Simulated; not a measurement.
Reactions of AlCl₂I, SMILES `[Cl][Al]([Cl])[I]`.

Isolated molecules relaxed with PBE0-D4/def2-TZVP; ΔE leaves out vibrations. CBS: MP2 limit from def2 TZ/QZ plus the TZ coupled-cluster correction, frozen cores. This one scheme is used for every species. Functionals use def2-TZVPP. def2 core potentials past Kr. For I outer-core shells are correlated without core-valence functions, which leaves a few kJ/mol of doubt a bond. Each species was taken in one conformer, which may not be the lowest.

```tsv
reaction	r2SCAN-D4 (kJ/mol)	B97M-V (kJ/mol)	CCSD(T)/CBS(def2) (kJ/mol)
`[Cl][Al]([Cl])[I]` + H₂S → `[SH][Al]([Cl])[Cl]` + HI	30	24	36
`[Cl][Al]([Cl])[I]` + ethanol → `CC[O][Al]([Cl])[Cl]` + HI	10	3	14
`[Cl][Al]([Cl])[I]` + CH₃SH → `C[S][Al]([Cl])[Cl]` + HI	35	29	40
`[Cl][Al]([Cl])[I]` + CH₃OH → `C[O][Al]([Cl])[Cl]` + HI	11	4	16
```

Largest T1 diagnostic: 0.010, for `CC[O][Al]([Cl])[Cl]`.

Wall times of runs on species here: PBE0-D4/def2-TZVP vibrational analysis (10 runs), 2.9 s to 4.3 min each. They ran on 2 to 4 threads of various AMD EPYC, Arm Neoverse and Intel Xeon processors (where recorded). Some shared hosts; development build.
